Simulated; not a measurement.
Calculated with an electronic-structure code (gas phase, PBE0-D4/def2-TZVP geometries, no zero-point term in ΔE). CCSD(T)/CBS adds triple-zeta CCSD(T) − MP2 to the extrapolated MP2 energy (def2 sets, frozen cores). This one scheme is used for every species. Double bonds are as drawn, so ΔE can hold a change between cis and trans. DFT in def2-TZVPP. For Se outer-core shells are correlated without core-valence functions, which leaves a few kJ/mol of doubt a bond. Scalar relativity is left out up to krypton. One conformer a species, not always the lowest.

`C/N=C\N` + `C[SeH]` → `C/N=C\[Se]C` + NH₃  (substitution at a C–N bond)

```csv
level,ΔE (kJ/mol)
PBE0-D4,2.8
CCSD(T)/def2-TZVPP,-5.7
MP2/def2-QZVPP,-11.4
CCSD/CBS(def2),-2.0
```

Problem. What does CCSD(T)/CBS give? (Estimate.)

Solution. Computed: -7.2 kJ/mol. The listed levels differ from it by 10.0, 1.5, -4.2, 5.2 kJ/mol.

Largest T1 diagnostic among the species: 0.013.

In def2-TZVPP, CCSD(T) changes the Hartree–Fock value by −28.3 kJ/mol (the triples alone add −5.2 kJ/mol) and MP2 changes it by −33.1 kJ/mol. From PBE to PBE0 (25 % exact exchange), in def2-TZVPP and without D4, ΔE moves by +6.8 kJ/mol.

CCSD(T)/CBS has its own doubt, a few kJ/mol and more with outer-core shells, so smaller differences from it don't rank the levels.

Wall-clock times of runs on species here (4 to 12 atoms): PBE0-D4/def2-TZVPP single point (4 runs), 0.46 to 2.7 s each on 2 to 4 threads; PBE0-D4/def2-TZVP vibrational analysis (3 runs), 7.5 to 95 s each on 2 threads. They ran on various AMD EPYC and Intel Xeon processors (where recorded). Some hosts were shared with other jobs. The program was a development build.
